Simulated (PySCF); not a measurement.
Gas-phase reaction: 4 Ga(CH3)3 = 4 GaH(CH3)2 + C4H8 (1-butene)

Computed with PySCF and rigid-rotor harmonic-oscillator thermochemistry at 1 bar. S°(298 K) at PBE0/def2-TZVP differs from the NASA 1993 table for C4H8 (1-butene) (-15 J/mol/K); whether the harmonic model or the table's entry is off was not settled. † marks an energy on the PBE0/def2-TZVP geometry and frequencies; other levels use their own. MP2 freezes the core. 6-31G* has spherical d functions here. All species are closed-shell singlets. B3LYP is the form with VWN-RPA correlation. Ga: all electrons, no relativistic terms. Methyl groups turn as free rotors in Ga(CH3)3, GaH(CH3)2. GaH(CH3)2: computed as isolated molecules; such fragments, hydroxides, amides, oligomers or adducts are transient or little studied in the gas. MP2 isn't extrapolated to the basis-set limit; its ΔH°(298 K) is 195.8 kJ in def2-SVP and 240.2 kJ in def2-TZVPP. The harmonic model lacks anharmonicity and excited electronic states, which grow with temperature; levels with a mode under 35 cm⁻¹ are left out. Internal rotation in C4H8 (1-butene) is treated as a harmonic vibration of one conformer, which makes the entropy rough.

ΔH° and ΔS° at 298 K: B3LYP/6-31G* 181 kJ, 148 J/K; BLYP/def2-TZVP† 177 kJ, 147 J/K; HF/6-31G* 151 kJ, 150 J/K; HF/def2-TZVP† 151 kJ, 147 J/K; M06-2X/def2-TZVP† 227 kJ, 147 J/K; MP2/def2-SVP† 196 kJ, 147 J/K.

### Question
With the heat capacities included, give log10 K (1 bar) at 600, 800, 1000, 1800, 2000 K from B3LYP/6-31G*, BLYP/def2-TZVP†, HF/6-31G*, HF/def2-TZVP†, M06-2X/def2-TZVP†, MP2/def2-SVP†.

### Answer
| T (K) | B3LYP/6-31G* | BLYP/def2-TZVP† | HF/6-31G* | HF/def2-TZVP† | M06-2X/def2-TZVP† | MP2/def2-SVP† |
|---|---|---|---|---|---|---|
| 600 | -8.0 | -7.8 | -5.4 | -5.6 | -12.2 | -9.5 |
| 800 | -4.1 | -4.0 | -2.2 | -2.3 | -7.3 | -5.2 |
| 1000 | -1.8 | -1.7 | -0.2 | -0.4 | -4.4 | -2.7 |
| 1800 | 2.5 | 2.5 | 3.4 | 3.2 | 1.0 | 1.9 |
| 2000 | 3.1 | 3.0 | 3.8 | 3.7 | 1.7 | 2.5 |
